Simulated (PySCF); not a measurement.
# Spinor energies of Po⁴⁺ (polonium, charge +4)

Start: [Xe] 4f14 5d10 6s2. Calculated with PySCF 2.14 in x2c-TZVPPall-2c with one added diffuse shell each of s, p, d, f type (12s12p10d4f, 126 functions): generalised Hartree-Fock with the X2C-1e Hamiltonian and a Gaussian nucleus; spin-orbit coupling (SO) screened by Boettger's factors.

```tsv
spinor shell	electrons	ε, screened SO (eV)	weight of nominal j (screened SO)	rms radius, screened SO (bohr)
1s1/2	2	-93641.4	1.000	0.0175
2s1/2	2	-17091.9	1.000	0.0706
2p1/2	2	-16405.9	1.000	0.0596
2p3/2	4	-13945.0	1.000	0.0681
3s1/2	2	-4253.6	1.000	0.180
3p1/2	2	-3944.3	1.000	0.172
3p3/2	4	-3384.0	1.000	0.189
3d3/2	4	-2884.6	1.000	0.165
3d5/2	6	-2766.7	1.000	0.170
4s1/2	2	-1061.2	1.000	0.393
4p1/2	2	-924.89	1.000	0.396
4p3/2	4	-783.95	1.000	0.431
4d3/2	4	-562.69	1.000	0.437
4d5/2	6	-535.66	1.000	0.448
4f5/2	6	-245.08	1.000	0.465
4f7/2	8	-239.13	1.000	0.467
5s1/2	2	-237.55	1.000	0.865
5p1/2	2	-187.16	1.000	0.925
5p3/2	4	-159.30	1.000	1.01
5d3/2	4	-85.241	1.000	1.21
5d5/2	6	-81.425	1.000	1.25
6s1/2	2	-57.034	1.000	2.03
```

```csv
quantity,screened SO
E (hartree),-22216.54411
M_J,0
⟨J²⟩,0.000
⟨L²⟩,0.215
⟨S²⟩,0.215
```

Breit and QED terms are absent; they matter most for the inner s and p1/2 levels.

Densities and radii are taken from the X2C orbitals without a picture-change correction, which distorts them close to the nucleus.

Cost: the PySCF run behind this took 2.7 s on 4 threads of Arm Neoverse V2. The host was shared, so the time is rough. Work shared with other runs, such as the integrals, isn't counted.
